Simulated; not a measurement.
Consider the cleavage of the Si–Si bond: `F[Si](F)([SiH3])Cl` + `N=CCF` → `FC/C=N\[SiH3]` + `F[SiH](F)Cl`.

Calculated with an electronic-structure code (gas phase, PBE0-D4/def2-TZVP geometries, no zero-point term in ΔE). CBS: MP2 limit from def2 TZ/QZ plus the TZ coupled-cluster correction, frozen cores. Functionals use def2-TZVPP. B3LYP here is the variant with VWN-RPA as its local correlation; programs differ in this. Each species was taken in one conformer, which may not be the lowest.

CCSD(T)/CBS gives -7.2 kcal/mol.

Another level gave -9.9 kcal/mol. Which?
A. SCS-MP2/def2-TZVPP
B. PBE/def2-TZVPP
C. B3LYP/def2-TZVPP
D. B2PLYP/def2-TZVPP

A. SCS-MP2/def2-TZVPP -9.9, PBE -2.8, B3LYP -6.9, B2PLYP -8.1 kcal/mol.

Largest T1 diagnostic among the species: 0.013.

From PBE to PBE0 (25 % exact exchange), in def2-TZVPP and without D4, ΔE moves by −1.4 kcal/mol. In def2-TZVPP, CCSD(T) changes the Hartree–Fock value by +3.5 kcal/mol (the triples alone add +0.3 kcal/mol) and MP2 changes it by +1.0 kcal/mol.

CCSD(T)/CBS has its own doubt, a few kJ/mol and more with outer-core shells, so smaller differences from it don't rank the levels.

Wall-clock times of runs on species here (5 to 11 atoms): PBE0-D4/def2-TZVPP single point (4 runs), 2.1 to 3.4 s each; CCSD(T)/def2-TZVPP single point (4 runs), 21 s to 1.9 min each. They ran on 2 to 4 threads of Arm Neoverse V1 or Arm Neoverse V2 (where recorded). Some hosts were shared with other jobs. The program was a development build.
